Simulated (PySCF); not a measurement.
Spectra and structures to be paired. Level of theory: TDDFT CAM-B3LYP/def2-SVPD, vertical, gas phase, core orbitals frozen in the response in PySCF. Geometries: PBE0-D3(BJ)/def2-SVP; one conformer of each isolated species. Triplets are in the Tamm–Dancoff approximation.

A. `CCc1cccc(O)c1F`
B. `CC#CCC(N)=O`
C. `C1=NCCC1`
D. `C=CCN=C`
E. `[SiH3]O[SiH2]C[SiH]1NCCN1`

Lowest singlet levels (six at most, fewer where fewer were computed) with oscillator strengths:

1. 249 nm (f 0.001); 182 nm (f 0.058); 171 nm (f 0.003); 166 nm (f 0.064); 164 nm (f 0.011); 163 nm (f 0.477); T1 4.15 eV
2. 237 nm (f 0.021); 208 nm (f 0.026); 206 nm (f 0.000); 184 nm (f 0.221); 182 nm (f 0.049); 181 nm (f 0.537); T1 4.00 eV
3. 206 nm (f 0.003); 200 nm (f 0.017); 192 nm (f 0.003); 186 nm (f 0.013); 181 nm (f 0.025); 176 nm (f 0.024); T1 5.78 eV
4. 215 nm (f 0.000); 193 nm (f 0.001); 184 nm (f 0.005); 183 nm (f 0.003); 182 nm (f 0.004); 179 nm (f 0.002)
5. 227 nm (f 0.002); 170 nm (f 0.028); 167 nm (f 0.165); 161 nm (f 0.002); 150 nm (f 0.007); 145 nm (f 0.017); T1 4.61 eV

Question: Which spectrum belongs to which structure?

Answer: 1 = D, 2 = A, 3 = E, 4 = B, 5 = C.
- A: S1 at 5.24 eV, HOMO→LUMO (64%), HOMO-1→LUMO+1 (25%); Löwdin shares by element: HOMO carbon 49% or more, oxygen 18% (atoms not listed hold the other 33%); LUMO carbon 60% or more (atoms not listed hold the other 40%); HOMO -7.88 and LUMO 0.72 eV.
- B: S1 at 5.77 eV, HOMO→LUMO+1 (36%), HOMO→LUMO+2 (30%), HOMO-3→LUMO+1 (8%); Löwdin shares by element: HOMO oxygen 40%, carbon 40% or more (atoms not listed hold the other 20%); LUMO carbon 54% or more, hydrogen 8% or more (atoms not listed hold the other 38%); HOMO -8.61 and LUMO 0.97 eV.
- C: S1 at 5.46 eV, HOMO→LUMO (97%); Löwdin shares by element: HOMO nitrogen 61%, carbon 28% or more; LUMO carbon 43% or more, nitrogen 35%, hydrogen 7% or more; HOMO -8.87 and LUMO 1.20 eV.
- D: S1 at 4.98 eV, HOMO→LUMO (90%); Löwdin shares by element: HOMO nitrogen 60%, carbon 24% or more, hydrogen 6% or more; LUMO carbon 32% or more, nitrogen 29%, hydrogen 15% or more (atoms not listed hold the other 24%); HOMO -8.91 and LUMO 0.64 eV.
- E: S1 at 6.03 eV, HOMO→LUMO (29%), HOMO→LUMO+1 (26%), HOMO→LUMO+2 (14%); Löwdin shares by element: HOMO nitrogen 61%, carbon 16% or more (atoms not listed hold the other 23%); LUMO silicon 41%, hydrogen 8% or more (atoms not listed hold the other 51%); HOMO -7.99 and LUMO 1.09 eV.

Timing: 5 timed runs behind this (TDDFT CAM-B3LYP/def2-SVPD; inputs of 12 to 23 atoms) needed 41 s to 7.2 min of wall time each (median 1.7 min), on one thread of Arm Neoverse V2 (where recorded). Some hosts were shared with other jobs.
